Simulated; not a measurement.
Results of a calculation; reference values are marked as such.
Species: Am III. Configuration: [Rn] 5f7.

Level of theory: Dirac Kohn-Sham, PBE, spin-unpolarised, spherical densities, point nucleus; open shells fill j = l - 1/2 first (a radial shooting solver on a logarithmic mesh with Libxc functionals).

Energy parts (eV):
total: -830501.68
kinetic: 1038911.26
electron-nucleus: -2162720.86
Hartree: 307139.83
exchange-correlation: -13831.90

Orbitals (lengths in bohr, moments of r in powers of bohr; <r^-3> diverges for s and p1/2; r(90%) holds 90 % of the orbital's charge):
orbital	occ.	eigenvalue (eV)	<r^-3>	r(90%)
1s1/2	2	-125349.4	-	0.0241
2s1/2	2	-23706.43	-	0.0852
2p1/2	2	-22873.95	-	0.0736
2p3/2	4	-18374.88	39730	0.0878
3s1/2	2	-6053.675	-	0.207
3p1/2	2	-5676.999	-	0.199
3p3/2	4	-4631.447	9994	0.226
3d3/2	4	-4046.179	1784	0.201
3d5/2	6	-3838.179	1347	0.209
4s1/2	2	-1579.647	-	0.435
4p1/2	2	-1408.645	-	0.437
4p3/2	4	-1131.644	2684	0.489
4d3/2	4	-862.8332	452.8	0.495
4d5/2	6	-812.4921	332.3	0.510
4f5/2	6	-458.6870	83.69	0.512
4f7/2	8	-445.2082	77.99	0.519
5s1/2	2	-364.1871	-	0.884
5p1/2	2	-296.3232	-	0.924
5p3/2	4	-228.3090	655.8	1.04
5d3/2	4	-129.5864	92.65	1.18
5d5/2	6	-119.4868	66.84	1.22
5f5/2	6	-16.2321	7.645	2.15
5f7/2	1	-15.0745	6.849	2.24
6s1/2	2	-63.9156	-	1.98
6p1/2	2	-44.3588	-	2.24
6p3/2	4	-33.7483	96.41	2.62

The highest occupied level is 5f7/2 at -15.075 eV. For comparison, the ionisation energy in NIST's Atomic Spectra Database is 21.7 eV (semi-empirical). In exact Kohn-Sham theory the highest level is minus the ionisation energy, but local and semilocal functionals leave it too shallow, through self-interaction and a potential that decays too fast; potentials with the right tail come closer.

Beside tabulated values, note that spin-unpolarised runs miss the spin-polarisation part of the exchange energy of open shells.

Run time: the run behind this took 0.2 s of wall time on one thread (processor not recorded).
